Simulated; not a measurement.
Reaction (substitution at a C–C bond): `C=CC(=O)OCC` + `CCCCO` → `C=COCCCC` + `CCOC=O`

Calculated with an electronic-structure code (gas phase, PBE0-D4/def2-TZVP geometries, no zero-point term in ΔE). CCSD(T)/CBS is the MP2 limit (def2-TZVPP, def2-QZVPP) plus CCSD(T) − MP2 in def2-TZVPP, frozen cores. DFT in def2-TZVPP. One conformer a species, not always the lowest.

```
      species  PBE-D4 energy (Eh)
`C=CC(=O)OCC`          -345.51578
      `CCCCO`          -233.45801
   `C=COCCCC`          -310.77829
     `CCOC=O`          -268.18417
```

Question: Work out ΔE.

Answer: ΔE = (-310.77829) + (-268.18417) − (-345.51578) − (-233.45801) = 0.01133 Eh = +0.31 eV. CCSD(T)/CBS gives +0.41 eV.

Largest T1 diagnostic among the species: 0.014.

In def2-TZVPP, CCSD(T) changes the Hartree–Fock value by −0.05 eV (the triples alone add −0.01 eV) and MP2 changes it by −0.06 eV. From PBE to PBE0 (25 % exact exchange), in def2-TZVPP and without D4, ΔE moves by +0.05 eV.

Wall time of a run on species here: PBE0-D4/def2-TZVP vibrational analysis, 3.7 min. It ran on 4 threads of Arm Neoverse V1. Shared host; development build.
